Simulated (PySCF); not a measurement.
Isomers of C7H10N2, mass 122.084 u with the commonest isotopes. Method used: PBE0/pcSseg-1 in PySCF (dipole) on a GFN2-xTB geometry, gas phase. One conformer each, none proved a minimum here; rigid rotors.

Question: Order these by rotational constant C, largest first.
A. `[CH3:1][CH2:2][C:3]([C:4]#[N:5])([C:6]#[N:7])[CH2:8][CH3:9]` with C1–C2–C3–C4 59°, C2–C3–C8–C9 180°
B. `[CH3:1][CH2:2][C@H:3]([CH3:4])[CH:5]([C:6]#[N:7])[C:8]#[N:9]` with C1–C2–C3–C4 -175°, C2–C3–C5–C6 61°
C. `CN(C)C1=CC=NC=C1`
D. `CN(C)c1ccccn1`
E. `[CH2:1]=[CH:2][C:3]([CH:4]=[CH2:5])=[N:6]/[N:7]=[CH:8]\[CH3:9]` with C1–C2–C3–C4 8°, C2–C3–C4–C5 180°, C3–N6–N7–C8 104°

Answer: A (1211 MHz), B (1053 MHz), D (960.7 MHz), C (935.5 MHz), E (835.4 MHz).

Question: Order these by radius of gyration √(Σ m r²/M), smallest first.
A. `[CH3:1][CH2:2][C@H:3]([CH3:4])[CH:5]([C:6]#[N:7])[C:8]#[N:9]` with C1–C2–C3–C4 -175°, C2–C3–C5–C6 61°
B. `CN(C)C1=CC=NC=C1`
C. `[CH3:1][CH2:2][C:3]([C:4]#[N:5])([C:6]#[N:7])[CH2:8][CH3:9]` with C1–C2–C3–C4 59°, C2–C3–C8–C9 180°
D. `[CH2:1]=[CH:2][C:3]([CH:4]=[CH2:5])=[N:6]/[N:7]=[CH:8]\[CH3:9]` with C1–C2–C3–C4 8°, C2–C3–C4–C5 180°, C3–N6–N7–C8 104°
E. `c1(N(C)C)ccccn1`

Answer: C (2.059 Å), E (2.082 Å), B (2.110 Å), A (2.161 Å), D (2.299 Å).

Question: Order these by rotational constant A, smallest first.
A. `[CH2:1]=[CH:2][C:3]([CH:4]=[CH2:5])=[N:6]/[N:7]=[CH:8]\[CH3:9]` with C1–C2–C3–C4 8°, C2–C3–C4–C5 180°, C3–N6–N7–C8 104°
B. `[CH3:1][CH2:2][C@H:3]([CH3:4])[CH:5]([C:6]#[N:7])[C:8]#[N:9]` with C1–C2–C3–C4 -175°, C2–C3–C5–C6 61°
C. `[CH3:1][CH2:2][C:3]([C:4]#[N:5])([C:6]#[N:7])[CH2:8][CH3:9]` with C1–C2–C3–C4 59°, C2–C3–C8–C9 180°
D. `CN(C)c1ccccn1`

Answer: C (1907 MHz), B (2049 MHz), A (2207 MHz), D (3620 MHz).

```csv
SMILES,point group,Ia (u·Å²),Ib (u·Å²),Ic (u·Å²),κ,μa (D),μb (D),μc (D)
CC[C@H](C)C(C#N)C#N,C1,246.70,414.22,479.80,-0.66,4.19,2.15,0.71
CN(C)c1ccccn1,Cs,139.61,392.80,526.03,-0.75,1.26,1.55,0.01
CN(C)c1ccncc1,C2v,138.32,408.29,540.24,-0.78,4.84,0.00,0.00
CCC(C#N)(C#N)CC,C2v,264.95,353.13,417.48,-0.37,0.00,0.00,4.42
C=CC(C=C)=N/N=C\C,C1,228.98,456.91,604.96,-0.61,0.76,1.26,1.38
```

Timing: 5 timed runs behind this (PBE0/pcSseg-1 NMR shielding; inputs of 19 atoms) took 32 to 67 s of wall time each (median 34 s), on one thread of Arm Neoverse N1 or Arm Neoverse V1 (where recorded). Some hosts were shared with other jobs.
